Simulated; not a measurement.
Species: the rutherfordium ion Rf6+. Configuration: [Rn] 5f12. Calculated with a radial shooting solver on a logarithmic mesh with Libxc functionals: scalar-relativistic Kohn-Sham, LDA (Slater exchange, Perdew-Wang correlation), spin-polarised, spherical densities, finite nucleus; open shells are filled with parallel spins first (spin-orbit coupling, left out, can overturn this in heavy ions); Fermi nuclear charge, rms radius 5.95 fm (estimated from 0.836 A^(1/3) + 0.57 fm).

Radial electron density D(r) = 4 pi r^2 rho(r):

r (bohr),D(r) (e/bohr),spin D(r)
0.001369,60.62,-0.0000313
0.001841,80.81,-0.0000403
0.002475,103.9,-0.0000495
0.003328,127.5,-0.0000571
0.004511,147.5,-0.0000609
0.006064,157.2,-0.0000610
0.008153,153.8,-0.0000653
0.01096,141.5,-0.0000964
0.01474,135.5,-0.000193
0.01981,153.8,-0.000384
0.02664,192.3,-0.000601
0.0361,212.3,-0.000207
0.04854,186.9,0.00455
0.06526,169.2,0.0310
0.08774,200.8,0.132
0.118,195.6,0.388
0.1586,141.7,0.741
0.2132,152.4,0.768
0.289,137.9,0.194
0.3885,71.59,0.140
0.5224,59.36,1.56
0.7023,49.57,2.77
0.9443,28.92,2.18
1.27,15.18,0.900
1.707,5.159,0.178
2.313,0.7145,0.0106
3.11,0.03215,-0.0000198
4.181,0.0003091,-0.00000469

D(r) has 5 maxima, at r = 0.00652, 0.0352, 0.101, 0.240, 0.539 bohr, and minima at 0.0140, 0.0622, 0.173, 0.482 bohr, inside which lie 1.80, 10.65, 30.26, 63.52 electrons.

The calculation behind this took 0.34 s on one thread (processor not recorded).
